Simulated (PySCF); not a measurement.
Choosing a molecule for a target property.

Species are written as SMILES; each is one conformer at its optimised geometry, gas phase, non-relativistic unless stated; the electronic structure was computed with PySCF and density fitting.

Dipoles, sizes and rotational constants follow the conformer. The torsions of the flexible species, by atom-mapped SMILES:
- `[CH3:1][C:2]([CH3:3])([CH3:4])[c:5]1[p:6][c:7]([Cl:8])[cH:9][s:10]1`: C1–C2–C5–P6 120°
- `[CH:1]#[C:2]/[CH:3]=[N:4]\[CH:5]=[CH2:6]`: C3–N4–C5–C6 180°
- `[CH2:1]=[CH:2][C@@H:3]([F:4])[C@H:5]1[CH2:6][C@@H:7]1[CH2:8][CH:9]=[O:10]`: C1–C2–C3–F4 -4°, C2–C3–C5–C6 85°, C6–C7–C8–C9 90°, C7–C8–C9–O10 1°
- `[CH3:1][P:2]([CH3:3])[CH2:4][P:5]([CH3:6])[CH:7]1[CH2:8][CH2:9]1`: C1–P2–C4–P5 -72°, P2–C4–P5–C6 -73°, C4–P5–C7–C8 -96°

**Question.** Wanted: dipole moment below 2.4 D (PBE0/pcSseg-1) and HOMO–LUMO gap below 5.4 eV (PBE0/pcSseg-1), at GFN2-xTB geometries. Which candidate meets both?
A. `c1sc(C(C)(C)C)pc1Cl`
B. `CP(C)CP(C)C1CC1`
C. `C=C[C@@H](F)[C@H]1C[C@@H]1CC=O`
D. `C#C/C=N\C=C`

**Answer.** D. Computed values:
```
                       species  dipole moment  HOMO–LUMO gap
               CP(C)CP(C)C1CC1         1.53 D        7.36 eV
                   C#C/C=N\C=C         1.74 D        5.19 eV
C=C[C@@H](F)[C@H]1C[C@@H]1CC=O         2.18 D        6.82 eV
           c1sc(C(C)(C)C)pc1Cl         2.71 D        5.57 eV
```

Run times: 4 timed runs behind this (PBE0/pcSseg-1 NMR shielding; inputs of 11 to 25 atoms) took 9.2 to 59 s of wall time each, on one thread of Arm Neoverse V1 or Arm Neoverse V2 (where recorded). Some hosts were shared with other jobs.
